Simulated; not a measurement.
The numbers below are computed, except where a source is named.
Task: Valence configurations of neutral polonium. Code: a radial shooting solver on a logarithmic mesh with Libxc functionals. Model: scalar-relativistic Kohn-Sham, PBE, spin-unpolarised, spherical densities, finite nucleus; Fermi nuclear charge, rms radius 5.5628 fm. Order these by energy: [Xe] 4f14 5d9.5 6s2 6p4.5; [Xe] 4f14 5d10 6s1 6p5; [Xe] 4f14 5d10 6s1.5 6p4.5; [Hg] 6p4; [Xe] 4f14 5d9 6s2 6p5; [Xe] 4f13 5d10 6s2 6p5; [Xe] 4f14 5d8 6s2 6p6.

Result: From the lowest, in eV above it: [Hg] 6p4 0.000; [Xe] 4f14 5d10 6s1.5 6p4.5 5.675; [Xe] 4f14 5d10 6s1 6p5 11.433; [Xe] 4f14 5d9.5 6s2 6p4.5 14.241; [Xe] 4f14 5d9 6s2 6p5 29.358; [Xe] 4f14 5d8 6s2 6p6 62.202; [Xe] 4f13 5d10 6s2 6p5 177.35. NIST lists [Hg] 6p4 as the ground configuration; this level of theory agrees among the configurations tried. The energies are those of spherical spin-averaged densities, not of single terms.

Run times: 7 timed runs behind this took 0.12 to 0.14 s of wall time each (median 0.13 s), on one thread (processor not recorded).
